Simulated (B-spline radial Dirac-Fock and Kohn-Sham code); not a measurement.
## Subshell cross sections of Bh⁺, photon energy 237 eV

System: bohrium as Bh⁺, configuration [Rn] 5f14 6d4 7s2 (predicted ground configuration).

Input file task.json (cfg lists n, l and occupation; rrms is the nuclear radius in fm):

```json
{"items": [{
  "Z": 107,
  "q": 1,
  "cfg": [[1, 0, 2], [2, 0, 2], [2, 1, 6], [3, 0, 2], [3, 1, 6], [3, 2, 10], [4, 0, 2], [4, 1, 6], [4, 2, 10], [4, 3, 14], [5, 0, 2], [5, 1, 6], [5, 2, 10], [5, 3, 14], [6, 0, 2], [6, 1, 6], [6, 2, 4], [7, 0, 2]],
  "A": 270,
  "rrms": 5.9733,
  "do": ["binding", "quiet", "photo", "scan"],
  "hv": [33.0, 40.0, 80, 237.0, 400, 1486.9, 5414.7, 6000, 9251.7, 15400.0, 15600.0, 22500.0, 58900.0, 80000, 102000.0, 200000]
}]}
```

Command: `python xray_run.py task.json out`

The computed values come from a radial atomic solver: Dirac-Hartree-Slater photoionisation with all multipoles and Dirac-Fock thresholds. The asymmetry parameter β is from the dipole term alone. Kinetic energies are from the vacuum level. Open shells are spread statistically over j, without multiplet splitting.

```
subshell  electrons  binding (eV)  kinetic (eV)  σ (kb)      β
   5d5/2          6         226.2         10.76       ?      ?
   5f5/2          6         54.37         182.6     507   1.34
   5f7/2          8         50.38         186.6     497   1.54
      6s          2         118.8         118.2    51.2  -0.72
   6p1/2          2         83.26         153.7     111   1.35
   6p3/2          4         54.39         182.6    98.5  -0.42
   6d3/2        1.6         17.51         219.5    9.50   0.79
   6d5/2        2.4         15.98         221.0    14.2   0.00
      7s          2         16.69         220.3    7.22  -0.48
```

**Question.** What are σ and β for 5d5/2?

**Answer.** σ = 648 kb, the largest of all subshells and 33 % of the total, and β = -0.36.
